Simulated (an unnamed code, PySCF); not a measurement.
Molecule: SeO2 (charge 0, triplet). SMILES of the parent species: O=[Se]=O
Geometry from a B3LYP-D3(BJ)/def2-TZVP (unnamed code) optimisation:
```xyz
3

O     -1.2548     0.7275    -0.0001
Se     0.0274    -0.3827    -0.0002
O      1.1383     0.8989     0.0009
```
Charge 0, spin multiplicity 3. This triplet is an excited state; the ground state of SeO2 is a singlet.

Dipole moments at this geometry, in debye (magnitudes), all from unrestricted calculations. The CCSD(T) value is built on a UHF solution that is a saddle point in orbital space (a lower UHF solution exists), and its T1 diagnostic is large, 0.040, so it is no benchmark here. The M06-2X solution breaks the molecule's mirror symmetry slightly, with a dipole component of 0.10 D out of the plane.

```tsv
level	program	dipole (D)
BP86/def2-TZVPD	PySCF	2.77
M06-L/def2-TZVPD	PySCF	2.91
B97M-V/def2-TZVPD	unnamed code	2.93
TPSSh/def2-TZVPD	PySCF	2.89
r2SCAN0/def2-TZVPD	unnamed code	2.71
M06-2X/def2-TZVPD	PySCF	3.22
MN15/def2-TZVPD	PySCF	3.20
wB97X-V/def2-TZVPD	unnamed code	2.97
CCSD(T)/aug-cc-pVDZ	unnamed code	2.96
```
